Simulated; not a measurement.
**Nudged elastic band run: CH₈Ge₂**

Input file:

```yaml
crystal:
  periodic: [false, false, false]
  atoms:
    - { symbol: Ge, position_ang: [0.056088, -0.160797, 0.558433] }
    - { symbol: H, position_ang: [-0.179569, -0.543546, 2.030502] }
    - { symbol: Ge, position_ang: [2.474152, 0.045027, 0.157196] }
    - { symbol: H, position_ang: [3.183119, -1.290256, 0.436999] }
    - { symbol: H, position_ang: [2.744776, 0.432048, -1.306048] }
    - { symbol: H, position_ang: [3.092065, 1.119945, 1.064259] }
    - { symbol: H, position_ang: [-0.612456, 1.204182, 0.315339] }
    - { symbol: C, position_ang: [-0.753907, -1.514851, -0.618592] }
    - { symbol: H, position_ang: [-1.823512, -1.597696, -0.420607] }
    - { symbol: H, position_ang: [-0.617693, -1.243138, -1.666243] }
    - { symbol: H, position_ang: [-0.296561, -2.491218, -0.453035] }
basis:
  gaussian: { orbitals: def2-SVP }
hamiltonian:
  xc: hf
neb:
  order_check: false
  images: 5
  f_tol: 0.05
  max_iterations: 60
  final_atoms:
    - { symbol: Ge, position_ang: [-0.83129043, -0.05837377, -1.44872181] }
    - { symbol: H, position_ang: [1.62061929, 0.08063915, 0.43882098] }
    - { symbol: Ge, position_ang: [3.13113513, 0.19993166, 0.69774817] }
    - { symbol: H, position_ang: [3.79188791, -1.15010161, 0.40036004] }
    - { symbol: H, position_ang: [3.71622013, 1.28177815, -0.21483361] }
    - { symbol: H, position_ang: [3.35360707, 0.57473934, 2.16652534] }
    - { symbol: H, position_ang: [-1.38970582, 0.91478133, -0.32770957] }
    - { symbol: C, position_ang: [-1.43056989, -1.7362657, -0.54150764] }
    - { symbol: H, position_ang: [-1.04703032, -1.78789852, 0.48126229] }
    - { symbol: H, position_ang: [-2.52395466, -1.72768139, -0.47046833] }
    - { symbol: H, position_ang: [-1.12441642, -2.63184864, -1.08327285] }
  initial_path:
    images:
      - { positions_ang: [[0.056088, -0.160797, 0.558433], [-0.179569, -0.543546, 2.030502], [2.474152, 0.045027, 0.157196], [3.183119, -1.290256, 0.436999], [2.744776, 0.432048, -1.306048], [3.092065, 1.119945, 1.064259], [-0.612456, 1.204182, 0.315339], [-0.753907, -1.514851, -0.618592], [-1.823512, -1.597696, -0.420607], [-0.617693, -1.243138, -1.666243], [-0.296561, -2.491218, -0.453035]] }
      - { positions_ang: [[0.03387913, -0.11148534, 0.37601711], [0.09904179, -0.36716089, 1.89671543], [2.48926947, 0.04024892, 0.307823], [3.13253827, -1.33320307, 0.42881769], [2.68310026, 0.54817021, -1.11966264], [3.2032211, 1.00118302, 1.25316166], [-0.66490567, 1.21678478, 0.04797534], [-0.8055914, -1.55127391, -0.62802974], [-1.67911674, -1.78272994, -0.21302924], [-0.97241275, -1.27527773, -1.57452572], [-0.25252148, -2.42555604, -0.67705987]] }
      - { positions_ang: [[0.01167026, -0.06217369, 0.19360121], [0.37765259, -0.19077578, 1.76292885], [2.50438695, 0.03547083, 0.45845], [3.08195755, -1.37615014, 0.42063637], [2.62142452, 0.66429242, -0.93327728], [3.31437721, 0.88242104, 1.44206432], [-0.71735534, 1.22938756, -0.21938831], [-0.8572758, -1.58769682, -0.63746748], [-1.53472149, -1.96776388, -0.00545149], [-1.3271325, -1.30741746, -1.48280844], [-0.20848196, -2.35989409, -0.90108475]] }
      - { positions_ang: [[-0.0105386, -0.01286203, 0.01118532], [0.65626338, -0.01439067, 1.62914228], [2.51950442, 0.03069275, 0.609077], [3.03137682, -1.4190972, 0.41245506], [2.55974878, 0.78041462, -0.74689191], [3.42553331, 0.76365906, 1.63096697], [-0.769805, 1.24199034, -0.48675197], [-0.9089602, -1.62411973, -0.64690523], [-1.39032623, -2.15279781, 0.20212627], [-1.68185225, -1.3395572, -1.39109116], [-0.16444243, -2.29423213, -1.12510962]] }
      - { positions_ang: [[-0.28412254, -0.02803261, -0.47545039], [0.97771535, 0.01728594, 1.23236851], [2.72338132, 0.08710572, 0.63863405], [3.28488052, -1.329432, 0.40842338], [2.94523923, 0.9475358, -0.56953915], [3.4015579, 0.70068582, 1.80948643], [-0.97643861, 1.13292067, -0.43373784], [-1.08283009, -1.66150172, -0.6117727], [-1.27589426, -2.03116472, 0.29517161], [-1.96255305, -1.46893193, -1.08421688], [-0.48443376, -2.40677097, -1.11116403]] }
      - { positions_ang: [[-0.55770649, -0.04320319, -0.9620861], [1.29916732, 0.04896254, 0.83559474], [2.92725823, 0.14351869, 0.66819111], [3.53838422, -1.23976681, 0.40439171], [3.33072968, 1.11465697, -0.39218638], [3.37758248, 0.63771258, 1.98800588], [-1.18307221, 1.023851, -0.3807237], [-1.25669999, -1.69888371, -0.57664017], [-1.16146229, -1.90953162, 0.38821695], [-2.24325385, -1.59830666, -0.77734261], [-0.80442509, -2.51930981, -1.09721844]] }
      - { positions_ang: [[-0.83129043, -0.05837377, -1.44872181], [1.62061929, 0.08063915, 0.43882098], [3.13113513, 0.19993166, 0.69774817], [3.79188791, -1.15010161, 0.40036004], [3.71622013, 1.28177815, -0.21483361], [3.35360707, 0.57473934, 2.16652534], [-1.38970582, 0.91478133, -0.32770957], [-1.43056989, -1.7362657, -0.54150764], [-1.04703032, -1.78789852, 0.48126229], [-2.52395466, -1.72768139, -0.47046833], [-1.12441642, -2.63184864, -1.08327285]] }
```

Command:

```bash
$ dft run input.yaml --threads 2 --pin off --max-ram 3072MiB --backend cpu --events-out ev --progress --plain --runs-dir out
```

Output, in part (warnings, iteration lines, the closing report on the highest movable image, with atoms numbered from 0):

```
NEB end point (image 0): max|allowed force component| = 3.065e-3 eV/Å (the criterion of neb.relax_end_points is 1.000e-2)
NEB end point (image 6): max|allowed force component| = 9.206e-3 eV/Å (the criterion of neb.relax_end_points is 1.000e-2)
NEB iter   1: max|band force component| = 6.910e0 eV/Å  barrier→ = 4.9347 eV  barrier← = 3.2207 eV  Δτ_max = 0.2000 Å  (234 SCF iters)
NEB iter   2: max|band force component| = 3.395e0 eV/Å  barrier→ = 3.0040 eV  barrier← = 1.2899 eV  Δτ_max = 0.1981 Å  (160 SCF iters)
NEB iter   3: max|band force component| = 1.722e0 eV/Å  barrier→ = 2.4289 eV  barrier← = 0.7149 eV  Δτ_max = 0.1977 Å  (155 SCF iters)
NEB iter   4: max|band force component| = 9.536e-1 eV/Å  barrier→ = 2.1783 eV  barrier← = 0.4642 eV  Δτ_max = 0.1959 Å  (156 SCF iters)
NEB iter   5: max|band force component| = 5.995e-1 eV/Å  barrier→ = 1.9653 eV  barrier← = 0.2513 eV  Δτ_max = 0.1178 Å  (154 SCF iters)
NEB iter   6: max|band force component| = 3.846e-1 eV/Å  barrier→ = 1.8706 eV  barrier← = 0.1565 eV  CI = image 4  Δτ_max = 0.2000 Å  (157 SCF iters)
NEB iter   7: max|band force component| = 3.450e-1 eV/Å  barrier→ = 1.9583 eV  barrier← = 0.2443 eV  CI = image 4  Δτ_max = 0.1004 Å  (154 SCF iters)
NEB iter   8: max|band force component| = 6.562e-1 eV/Å  barrier→ = 2.0710 eV  barrier← = 0.3570 eV  CI = image 4  Δτ_max = 0.1010 Å  (152 SCF iters)
NEB iter   9: max|band force component| = 1.052e0 eV/Å  barrier→ = 2.2141 eV  barrier← = 0.5001 eV  CI = image 4  Δτ_max = 0.1935 Å  (155 SCF iters)
NEB iter  10: max|band force component| = 5.792e-1 eV/Å  barrier→ = 2.3387 eV  barrier← = 0.6247 eV  CI = image 4  Δτ_max = 0.2000 Å  (150 SCF iters)
NEB iter  11: max|band force component| = 6.572e-1 eV/Å  barrier→ = 2.5871 eV  barrier← = 0.8731 eV  CI = image 4  Δτ_max = 0.0999 Å  (148 SCF iters)
NEB iter  12: max|band force component| = 3.414e-1 eV/Å  barrier→ = 2.5125 eV  barrier← = 0.7984 eV  CI = image 4  Δτ_max = 0.1282 Å  (158 SCF iters)
NEB iter  13: max|band force component| = 1.442e-1 eV/Å  barrier→ = 2.4847 eV  barrier← = 0.7706 eV  CI = image 4  Δτ_max = 0.0527 Å  (157 SCF iters)
NEB iter  14: max|band force component| = 7.810e-2 eV/Å  barrier→ = 2.4808 eV  barrier← = 0.7667 eV  CI = image 4  Δτ_max = 0.0276 Å  (153 SCF iters)
NEB iter  15: max|band force component| = 4.645e-2 eV/Å  barrier→ = 2.4803 eV  barrier← = 0.7662 eV  CI = image 4  Δτ_max = 0.0000 Å  (321 SCF iters)
Total energy: -114086.80161636 eV, -4192.6126285895 hartree
Atom 0 at     0.095213     0.076002    -0.609975 Å, force     0.026557     0.002979     0.019220 eV/Å
Atom 1 at     0.765032    -0.047595     0.987957 Å, force     0.009516    -0.005108    -0.027709 eV/Å
Atom 2 at     2.479793     0.085342     0.334083 Å, force    -0.031147    -0.003566    -0.003779 eV/Å
Atom 3 at     2.897045    -1.320061    -0.091530 Å, force     0.002028     0.000549     0.003664 eV/Å
Atom 4 at     3.154527     1.204122    -0.462842 Å, force    -0.016213    -0.002364    -0.001666 eV/Å
Atom 5 at     2.864960     0.305225     1.809147 Å, force     0.004197     0.003108     0.004307 eV/Å
Atom 6 at    -0.816827     1.204519    -0.071278 Å, force     0.002889     0.001599     0.008549 eV/Å
Atom 7 at    -0.900488    -1.639381    -0.452306 Å, force    -0.013742    -0.021224     0.025652 eV/Å
Atom 8 at    -1.490597    -1.711145     0.460859 Å, force     0.015996     0.015850    -0.031583 eV/Å
Atom 9 at    -1.574617    -1.716430    -1.307849 Å, force     0.012134    -0.002228     0.002893 eV/Å
Atom 10 at    -0.207537    -2.480900    -0.498063 Å, force    -0.012214     0.010406     0.000453 eV/Å
Dipole moment:     0.135852    -0.115144     0.068029 e Å
```

The forces met the threshold. Neighbouring images differ by up to 1.8 eV, so the band resolves the path poorly. A vibrational analysis at the climbing image gives one clearly imaginary mode, 568i cm⁻¹: a first-order saddle point. The orbitals stay closed-shell, which can raise the energy where a bond breaks towards radicals; this wasn't checked here.

Final band (atoms are numbered from 1 in the order of the input):

| image | path coordinate (Å) | energy (kcal/mol) | Ge1–H2 (Å) | Ge1–Ge3 (Å) | H2–Ge3 (Å) |
| --- | --- | --- | --- | --- | --- |
| 0 | 0.00 | 0.0 | 1.54 | 2.46 | 3.30 |
| 1 | 1.05 | 0.4 | 1.54 | 2.46 | 3.30 |
| 2 | 2.10 | 1.5 | 1.54 | 2.47 | 3.24 |
| 3 | 3.15 | 15.3 | 1.53 | 2.45 | 2.68 |
| 4 | 4.20 | 57.2 | 1.74 | 2.56 | 1.84 |
| 5 | 5.80 | 40.1 | 2.60 | 3.75 | 1.54 |
| 6 | 7.41 | 39.5 | 3.10 | 4.51 | 1.54 |

Run time: 110 s on 2 threads of Intel(R) Xeon(R) 6975P-C (Granite Rapids), on a shared host, peak memory 0.31 GiB.
